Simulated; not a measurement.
**Extrapolating along a basis family**

System: ammonia (H3N), singlet, at a GFN2-xTB geometry. Level: the program with PBE/cc-pVDZ. Sums are taken with unrounded values, so a last digit can differ.

Here is a job for the program.
Input:
```yaml
crystal:
  periodic: [false, false, false]
  atoms:
    - {symbol: N, position_ang: [-0.00088861, 0.00220129, 0.11002386]}
    - {symbol: H, position_ang: [0.01587655, 0.93846578, -0.27548989]}
    - {symbol: H, position_ang: [0.81249024, -0.48875726, -0.24050098]}
    - {symbol: H, position_ang: [-0.82214652, -0.46511757, -0.25417613]}
basis:
  gaussian:
    orbitals: cc-pVDZ
hamiltonian:
  xc: pbe
```

The same job in three bases:

| basis | X | SCF energy (Eh) |
|---|---|---|
| cc-pVDZ | 2 | -56.476125 |
| cc-pVTZ | 3 | -56.506446 |
| cc-pVQZ | 4 | -56.513431 |

Estimate the basis-set limit.

For E(X) = E∞ + A exp(-bX) three points give E∞ = E3 - (E3 - E2)²/(E1 + E3 - 2 E2) = -56.513431 - (-0.006985)²/(0.023336) = -56.51552 Eh, so the largest basis still lies 2.1 mEh above this estimate. The second step gains 0.23 of the first. The exponential form is used since the steps shrink steadily here. These limits are estimates from the fitted forms, not computed values.
